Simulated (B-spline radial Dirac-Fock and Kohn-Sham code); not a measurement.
Method: relaxed Dirac-Fock hole states (ΔSCF) with Breit and QED corrections and a finite nucleus. Computed with a B-spline atomic structure program. Free neutral atoms.

Task: Order these X-ray lines by photon energy, lowest first.
A. Sm Lγ5
B. Pu Mβ
C. Ru Lβ4
D. Ce Lγ4
E. Ag Lα2
F. In Lβ15

Result: C (2744.3 eV), E (2979.2 eV), B (3535.7 eV), F (3714.9 eV), D (6538.1 eV), A (6955.3 eV).
